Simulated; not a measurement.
All-electron atom: the molybdenum ion Mo+ in [Kr] 4d4.5 5d0.5 (fractional occupations, a model configuration). Method: scalar-relativistic Kohn-Sham, PBE, spin-polarised, spherical densities, point nucleus; open shells are filled with parallel spins first (spin-orbit coupling, left out, can overturn this in heavy ions); computed with a radial shooting solver on a logarithmic mesh with Libxc functionals.

Unscreened Slater integrals over Kohn-Sham orbitals (eV). They are taken over the spin-up orbitals.

F0(5d,5d): 3.5278
F2(5d,5d): 1.9095
F4(5d,5d): 1.2817
F0(5d,4d): 4.5772
F2(5d,4d): 0.73328
F4(5d,4d): 0.29665
G0(5d,4d): 0.21425
G2(5d,4d): 0.23608
G4(5d,4d): 0.18103
F0(5d,4p): 4.6851
F2(5d,4p): 0.54112
G1(5d,4p): 0.36445
G3(5d,4p): 0.23884
F0(5d,4s): 4.7130
G2(5d,4s): 0.29876
F0(4d,4d): 13.836
F2(4d,4d): 6.8484
F4(4d,4d): 4.4352
F0(4d,4p): 16.071
F2(4d,4p): 7.6469
G1(4d,4p): 9.3939
G3(4d,4p): 5.6942
F0(4d,4s): 16.603
G2(4d,4s): 6.5980
F0(4p,4p): 19.791
F2(4p,4p): 10.397
F0(4p,4s): 20.815
G1(4p,4s): 14.088
F0(4s,4s): 22.036

Derived for the open shells (J is the average intra-shell exchange parameter used in DFT+U). 4d: Racah B = F2/49 - 5 F4/441 = 0.08948 eV, C = 35 F4/441 = 0.3520 eV, C/B = 3.93, F4/F2 = 0.648, J = (F2 + F4)/14 = 0.8060 eV. 5d: Racah B = F2/49 - 5 F4/441 = 0.02444 eV, C = 35 F4/441 = 0.1017 eV, C/B = 4.16, F4/F2 = 0.671, J = (F2 + F4)/14 = 0.2279 eV.

Run time: the run behind this took 0.23 s of wall time on one thread of Arm Neoverse V2. The host was shared with other jobs, which can slow a run.
